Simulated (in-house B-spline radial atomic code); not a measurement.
**Ionising Rf IX (Rf8+) with different functionals**

Computed with a radial B-spline atomic code at the basis-set limit: four-component Dirac-Coulomb Hamiltonian, Fermi nucleus of rms radius 5.95324 fm, spin-restricted, spherical fractional occupations for the functionals. The ionisation energy is the difference of two self-consistent energies, [Rn] 5f10 → [Rn] 5f9, without Breit or QED terms; ε is the level of the shell that loses the electron (mean over j). The electron is taken from both j subshells in proportion to 2j + 1, so the result is a j average, not the step between ground levels.

Hybrids are left out here: with spherical fractional occupations of an open shell their exact exchange keeps a self-interaction that integer-occupation calculations don't have.

```json
{"method": "LDA VWN5", "rung": "LDA", "ΔSCF (eV)": "150.08", "-ε(5f) (eV)": "138.63"}
{"method": "relativistic LDA", "rung": "LDA", "ΔSCF (eV)": "150.36", "-ε(5f) (eV)": "138.91"}
{"method": "LDA PW92", "rung": "LDA", "ΔSCF (eV)": "150.07", "-ε(5f) (eV)": "138.62"}
{"method": "LDA exchange-only", "rung": "LDA", "ΔSCF (eV)": "147.94", "-ε(5f) (eV)": "136.51"}
{"method": "PBE", "rung": "GGA", "ΔSCF (eV)": "149.83", "-ε(5f) (eV)": "138.38"}
{"method": "PBEsol", "rung": "GGA", "ΔSCF (eV)": "149.86", "-ε(5f) (eV)": "138.40"}
{"method": "BLYP", "rung": "GGA", "ΔSCF (eV)": "149.47", "-ε(5f) (eV)": "138.03"}
{"method": "RPBE", "rung": "GGA", "ΔSCF (eV)": "149.80", "-ε(5f) (eV)": "138.34"}
{"method": "PW91", "rung": "GGA", "ΔSCF (eV)": "149.91", "-ε(5f) (eV)": "138.46"}
{"method": "BP86", "rung": "GGA", "ΔSCF (eV)": "149.91", "-ε(5f) (eV)": "138.46"}
{"method": "AM05", "rung": "GGA", "ΔSCF (eV)": "149.91", "-ε(5f) (eV)": "138.45"}
{"method": "OLYP", "rung": "GGA", "ΔSCF (eV)": "150.69", "-ε(5f) (eV)": "139.20"}
```

Task: How do they compare with the NIST value?

Result: NIST lists 146 eV ± 2.2 (tabulated theory, ground level to ground level). Errors run from +1.84 to +4.59 eV. The correlated functionals all miss on the same side by more than they spread, so the cause is common to them (Breit-QED terms, spin polarisation, the choice among j levels, multiplet and fine-structure energies, or a listed next ion that isn't the cheapest removal here) and closeness doesn't rank the functionals.

Time and hardware: 12 timed runs behind this took 3.2 to 3.6 s of wall time each (median 3.5 s), on one thread (processor not recorded).
